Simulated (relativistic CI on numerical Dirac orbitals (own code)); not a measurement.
Rg⁹⁷⁺: sensitivity of the levels to the model

Base calculation: Dirac-Coulomb-Breit CI, separate exchange-only KLI orbitals for each configuration, QED by a radiative potential, unscaled Slater integrals.

CI space (outside the closed core [Ne]): 3s²3p², 3s²3p3d, 3s3p³, 3s²3d², 3p⁴, 3s3p²3d, 3p²3d², 3s3p3d², 3p³3d, 3s²3d4s, 3s²3p4s, 3s²3d4p, 3s²3p4p, 3s3p3d4s, 3s²3p4d, 3p³4s, 3s²3p4f, 3s3p3d4p, 3s3p²4s, 3p³4p, 3p²3d4s, 3s3p²4p, 3s²4s², 3p²3d4p, 3s3p²4d, 3s²3p5s, 3s3p²4f, 3s²4s4p, 3s²3p5p, 3s²3p5d, 3s²4p², 3s²3p5f, 3s²3p5g, 3s3p4s², 3s3p4s4p, 3s²3p6s. Levels of other configurations are missing.

Variants: (1) QED terms removed. Shifts of the energy above 3s²3p² ³P0, in eV, for the lowest level and the first level of each name with at least 55 % of one term (blank where a level changes its place among those of its configuration and J or its character, or is not in the variant):

```csv
Level,Base,Δ(1)
3s²3p² ³P0,0.00,0.00
3s²3p² ³P1,2834.83,+1.00
3s²3p² ¹D2,2847.55,+1.02
3s²3p3d ³F°2,3200.88,+7.76
3s²3p² ³P2,5700.64,+2.25
3s²3p² ¹S0,5735.07,+2.29
3s3p³ ³D°3,6010.63,+19.83
3s3p³ ³P°0,6021.83,+17.39
3s²3p3d ³P°0,6127.64,+11.54
3s3p²3d ⁵D0,6333.10,+26.78
3s²3p3d ³F°4,6586.10,+7.38
3s²3p3d ³D°3,6635.40,+7.48
3s²3p3d ¹P°1,6655.91,
3s3p²3d ³G5,6892.92,+25.69
```

At this charge energies of transitions that change n are usually good to better than 1 %, and those within a shell (Δn = 0) to a few per cent.

Ionisation energy from the two ground configurations alone: base 18848.8 eV; QED terms removed 18855.7 eV.

LS names give the leading component of a level, which can be under half, so a name can repeat, a term be missing and a line seem to break the LS rules.

Run times: of two timed runs behind this, the shorter took 0.97 s of wall time and the longer 2.4 s, on one thread (processor not recorded).
